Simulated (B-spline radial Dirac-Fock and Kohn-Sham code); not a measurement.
Electron momentum distribution of Am²⁰⁺: Compton profiles

System: the Am²⁰⁺ ion, configuration [Xe] 4f14 5d7.

Input of the calculation (task.json; shells as n, l, electrons):

```json
{"items": [{
  "Z": 95,
  "q": 20,
  "cfg": [[1, 0, 2], [2, 0, 2], [2, 1, 6], [3, 0, 2], [3, 1, 6], [3, 2, 10], [4, 0, 2], [4, 1, 6], [4, 2, 10], [4, 3, 14], [5, 0, 2], [5, 1, 6], [5, 2, 7]],
  "A": 243,
  "rrms": 5.9048,
  "do": ["scatter"],
  "s": [0.0, 0.05, 0.1, 0.15, 0.2, 0.25, 0.3, 0.35, 0.4, 0.45, 0.5, 0.6, 0.7, 0.8, 0.9, 1.0, 1.1, 1.2, 1.4, 1.6, 1.8, 2.0, 2.5, 3.0, 3.5, 4.0, 5.0, 6.0],
  "pz": [0, 0.1, 0.14, 0.2, 0.28, 0.39, 0.54, 0.76, 1.1, 1.5, 2.1, 2.9, 4.1, 5.8, 8.1, 11.0, 16.0, 22.0, 31.0, 44.0, 61.0],
  "hv_scatter": [1000, 2000, 8047.8, 17479.3, 20000, 50000, 100000, 500000]
}]}
```

Run with: `python xray_run.py task.json out`

Method: the impulse approximation on relativistic Hartree-Fock (Dirac-Fock) wave functions, averaged over the configuration. Computed with a B-spline atomic structure program. pz is in atomic units of momentum; subshell profiles are per electron, for a selection of subshells; open shells are spread over both j values by their weights.

```tsv
pz	J total	J 2p3/2	J 5p1/2	J 5p3/2	J 5d5/2
0	4.684	0.0147	0.137	0.149	0.122
0.28	4.675	0.0147	0.137	0.149	0.122
0.39	4.666	0.0147	0.137	0.149	0.122
0.54	4.648	0.0147	0.137	0.149	0.122
0.76	4.612	0.0147	0.136	0.148	0.122
1.1	4.529	0.0147	0.134	0.145	0.121
1.5	4.384	0.0147	0.128	0.135	0.120
2.1	4.069	0.0147	0.110	0.111	0.113
2.9	3.522	0.0147	0.0742	0.0675	0.0895
4.1	2.746	0.0147	0.0291	0.0232	0.0425
5.8	2.102	0.0146	0.0119	0.0135	0.00993
8.1	1.523	0.0145	0.00990	0.00871	0.00695
11	0.9658	0.0142	0.00307	0.00208	0.00369
16	0.4996	0.0132	0.00120	0.00134	0.000615
22	0.2657	0.0111	0.000658	0.000439	0.000498
31	0.1219	0.00728	0.000104	0.000101	0.000234
44	0.04962	0.00326	6.85e-05	8.06e-05	4.39e-05
61	0.02024	0.00102	3.97e-05	2.96e-05	5.31e-06
```

J(0) = 4.684. The 5p3/2 subshell gives the largest part, 13 %.

Mean momentum ⟨p⟩ by subshell (a.u.): 1s1/2 119, 2s1/2 42.1, 2p1/2 54.4, 2p3/2 42.9, 3s1/2 20.8, 3p1/2 24.7, 3p3/2 21.2, 3d3/2 25.5, 3d5/2 24.5, 4s1/2 11.2, 4p1/2 12.6, 4p3/2 11.2, 4d3/2 12.6, 4d5/2 12.2, 4f5/2 13.4, 4f7/2 13.2, 5s1/2 5.88, 5p1/2 6.39, 5p3/2 5.82, 5d3/2 6.19, 5d5/2 6.02.
